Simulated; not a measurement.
System: GeHSF, charge 0, singlet. GeHSF (SMILES [F][Ge][SH]).
B3LYP-D3(BJ)/def2-TZVP minimum from the program:
```
Ge
F 1 1.7710
S 1 2.2585 2 95.20
H 3 1.3458 1 92.69 2 180.00
```

Total energies in hartree. UHF or UKS for unpaired electrons; spin-orbit terms are left out. Correlated methods leave the cores frozen (noble-gas shells, and filled d and f shells in the p block). No relativity. For partners of very few electrons the exact lower level stands in for a higher one.

| species | HF/def2-TZVPP | CCSD(T)/def2-TZVPP | HF/def2-QZVPP | CCSD(T)/def2-QZVPP | CCSDT(Q)/def2-TZVPP |
|---|---|---|---|---|---|
| 1: GeHSF (SMILES [F][Ge][SH]) | -2573.04140 | -2573.61087 | -2573.09984 | -2573.71500 | -2573.61322 |
| 2: Ge (triplet) | -2075.32100 | -2075.38759 | -2075.36298 | -2075.43218 | -2075.38813 |
| 3: F (doublet) | -99.41180 | -99.62506 | -99.41589 | -99.65118 | -99.62536 |
| 4: S (triplet) | -397.50200 | -397.64674 | -397.51300 | -397.66869 | -397.64766 |
| 5: H (doublet) | -0.49981 | -0.49981 | -0.49998 | -0.49998 | -0.49981 |

Question: Work out the atomisation energy (electronic, to ground-state atoms) in kJ/mol: take Hartree-Fock from def2-QZVPP, extrapolate the CCSD(T) correlation energy as X^-3 (X = 3, 4), and add CCSDT(Q) - CCSD(T) in def2-TZVPP. 1 hartree = 2625.5 kJ/mol.

Answer: 
Species 1: correlation (64·(-0.61516) - 27·(-0.56947))/37 = -0.64850; step -0.00235; E1 = -2573.09984 + (-0.64850) + (-0.00235) = -2573.75069
Species 2: correlation (64·(-0.06920) - 27·(-0.06659))/37 = -0.07110; step -0.00054; E2 = -2075.36298 + (-0.07110) + (-0.00054) = -2075.43462
Species 3: correlation (64·(-0.23529) - 27·(-0.21326))/37 = -0.25137; step -0.00030; E3 = -99.41589 + (-0.25137) + (-0.00030) = -99.66756
Species 4: correlation (64·(-0.15569) - 27·(-0.14474))/37 = -0.16368; step -0.00092; E4 = -397.51300 + (-0.16368) + (-0.00092) = -397.67760
Species 5: correlation (64·(0.00000) - 27·(0.00000))/37 = 0.00000; step +0.00000; E5 = -0.49998 + (0.00000) + (+0.00000) = -0.49998
-1·E1 +1·E2 +1·E3 +1·E4 +1·E5 = 0.47093 hartree = 1236.4 kJ/mol.
